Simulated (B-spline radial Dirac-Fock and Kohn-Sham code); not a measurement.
Level of theory: Dirac-Fock energy differences between relaxed states, corrected for Breit and QED terms; an atomic code on a B-spline grid. Free atoms and ions in their tabulated ground configurations, energies from the vacuum level.

**Question.** Order these levels by binding energy, lowest first.
A. Tl⁵⁺ 5p3/2
B. No 5d3/2
C. Es⁷⁺ 6s
D. Eu⁶⁺ 5p
E. Ag⁴⁺ 4p1/2
F. Au⁺ 4f7/2

**Answer.** F (97.97 eV), D (101.5 eV), E (131.1 eV), A (147.4 eV), C (166.0 eV), B (171.0 eV).

Values without a named source are computed, but for edge energies of neutral atoms, which are taken from tables.
